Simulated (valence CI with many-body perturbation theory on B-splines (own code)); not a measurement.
Results of a calculation; reference values are marked as such.
Rn VI: input, log and results

Level of theory: valence CI with perturbative core correlation (CI+MBPT): three valence electrons over a frozen Dirac-Fock core [Xe] 4f14 5d10, radial functions for each j: 6 s, 6 p, 5 d, 3 f, 1 g, with the one-electron correlation potential Σ1 (screened to all orders), the two-electron term Σ2, the three-electron term Σ3, Breit, model QED; selected single and double excitations, second order for the rest, scaled by the run's own slope (own B-spline code, finite nucleus).

Command, and the settings that its task file holds:

```sh
python run_cv.py task.json out
```

```
atom Rn  Z=86  mass_number=222  rms_radius_fm=5.6915
core [Xe] 4f14 5d10
valence 6s2 6p1
avg = 1
basis = S
breit = 1
cap = 10000
capref = 1200
cscale = 1
de = 0.0
dress = 0
eps = 2e-08
extrap = 1
h = 0.27
hh = 1
l2 = 3
lcore = 2
maxit = 60
n2 = 5
natural = 1
nlev = 21
nno = [3, 3, 3, 2, 1]
nroot = 26
nsp = [3, 3, 2, 1, 0]
pt2 = 1
qed = 1
rpa = 1
s1 = 1
s2 = 1
s3 = 1
screen = 1
tol = 2e-05
whole = 1
```

It took 30 s on 1 thread of Arm Neoverse V2, on a shared host.

Log. The first blocks belong to the next ion, which gives the ionisation energy. Fields: 2J, parity (1 odd), roots, reference size, generating configurations, candidates as configurations/state functions, variational space P, stored matrix elements, Davidson steps; e2 is the range of second-order energies in hartree. The first line gives the box (bohr), its intervals, the orbitals and the steps of their self-consistent field. Window is the range of levels sought, series limit the energy at which the first omitted orbital would enter, core excitation an estimate of the first excitation out of the core, left out the lowest levels not solved, and shifts from estimates the range by which levels moved from their first estimate, all in cm⁻¹.

```
rmax 14.5 intervals 62 orbitals 36 references ['6s2 6p', '6s 6p2', '6s2 6d', '5f 6s2'] scf 7 t 1.9
2J=0 par=0 roots 2 ref 15 generators 7 cand 92/92 P 106/106 nnz 0 it 0
2J=0 par=0 roots 2 ref 15 generators 15 cand 1/1 P 107/107 nnz 0 it 0
   second order: generators 23 cand 0/0 e2 -0.00000 -0.00000
reference levels 99, estimated 91, window 286294 1/cm; series limit 332971, core excitation 357868
2J=1 par=1 roots 4 ref 11 generators 17 cand 738/1085 P 1244/1818 nnz 0 it 3
2J=1 par=1 roots 4 ref 11 generators 37 cand 1498/2204 P 1503/2220 nnz 0 it 5
   second order: generators 86 cand 1627/2375 e2 -0.00001 -0.00000
2J=3 par=1 roots 7 ref 16 generators 21 cand 1344/2937 P 1479/3035 nnz 1.3e+06 it 4
2J=3 par=1 roots 7 ref 16 generators 53 cand 2093/4398 P 1760/3679 nnz 1.8e+06 it 11
   second order: generators 132 cand 2015/4117 e2 -0.00001 -0.00000
2J=1 par=0 roots 5 ref 12 generators 19 cand 915/1304 P 1244/1838 nnz 0 it 4
2J=1 par=0 roots 5 ref 12 generators 51 cand 1702/2474 P 1626/2384 nnz 0 it 6
   second order: generators 97 cand 1551/2259 e2 -0.00001 -0.00000
2J=3 par=0 roots 5 ref 16 generators 20 cand 1343/2965 P 1435/2954 nnz 1.2e+06 it 4
2J=3 par=0 roots 5 ref 16 generators 45 cand 1902/4060 P 1757/3682 nnz 1.8e+06 it 5
   second order: generators 105 cand 1995/4083 e2 -0.00001 -0.00000
2J=5 par=0 roots 5 ref 15 generators 15 cand 1527/3938 P 1368/3128 nnz 1.4e+06 it 3
2J=5 par=0 roots 5 ref 15 generators 42 cand 2145/5108 P 1613/3807 nnz 2e+06 it 5
   second order: generators 90 cand 2222/5027 e2 -0.00001 -0.00000
2J=5 par=1 roots 4 ref 10 generators 17 cand 1461/3664 P 1303/2950 nnz 1.3e+06 it 4
2J=5 par=1 roots 4 ref 10 generators 41 cand 2107/5076 P 1581/3669 nnz 1.9e+06 it 5
   second order: generators 86 cand 2245/5134 e2 -0.00001 -0.00001
2J=7 par=1 roots 3 ref 5 generators 14 cand 1403/3590 P 1050/2367 nnz 0 it 4
2J=7 par=1 roots 3 ref 5 generators 36 cand 1979/4825 P 1369/3177 nnz 1.5e+06 it 4
   second order: generators 81 cand 2068/4794 e2 -0.00001 -0.00001
2J=7 par=0 roots 2 ref 8 generators 8 cand 1127/2904 P 1070/2528 nnz 1.1e+06 it 4
2J=7 par=0 roots 2 ref 8 generators 20 cand 1416/3618 P 1263/3050 nnz 1.5e+06 it 4
   second order: generators 47 cand 1756/4105 e2 -0.00001 -0.00001
2J=9 par=0 roots 1 ref 4 generators 8 cand 1119/2728 P 783/1705 nnz 0 it 4
2J=9 par=0 roots 1 ref 4 generators 17 cand 1116/2673 P 951/2129 nnz 0 it 5
   second order: generators 34 cand 1480/3213 e2 -0.00001 -0.00001
left out: unestimated 392708, estimated 311819, shifts from estimates -6 to 1
operators 7.8
```

The Davidson iterations converged. The settings are bad on purpose, so the numbers may not be properties of the ion.

With an open or low-lying f shell, different configurations can be misplaced against each other by up to about 5,000 cm⁻¹. No measured levels were compared; by estimate levels hold to about 250 cm⁻¹ or 0.2 % of their energy and the worst to 1 %, as in measured heavy ions of charge 2 to 7; those with d or f electrons hold less well. The list stops below the first excitations out of the core.

* Valence energy: -9.435825 hartree
* Ionisation energy: 64.583 eV (NIST: 64 ± 2 eV (theoretical))
* Reference configurations for the orbitals: 6s2 6p, 6s 6p2, 6s2 6d, 5f 6s2
* Radial orbitals: 36
* Box radius: 14.52 bohr
* Largest variational space: 3807
* Lowest levels: 6s2 6p 2P°_1/2 0.0, 6s2 6p 2P°_3/2 43997, 6s 6p2 4P_1/2 101680, 6s 6p2 4P_3/2 130770, 6s 6p2 4P_5/2 142030, 6s 6p2 2D_3/2 157830, 6s 6p2 2P_1/2 170950, 6s 6p2 2D_5/2 180660, 6s2 6d 2D_3/2 195700, 5f 6s2 2F°_5/2 204210, 5f 6s2 2F°_7/2 204860, 6s2 6d 2D_5/2 206590, 6s2 7s 2S_1/2 [a] 212380, 6s2 7s 2S_1/2 [b] 218090 cm⁻¹

Names give the largest LS component (configuration and term), which can be under half, so a name can repeat, a term be missing and a line seem to break the LS rules; names also repeat where a configuration has a term twice. Letters in brackets count levels of one name in rising energy.
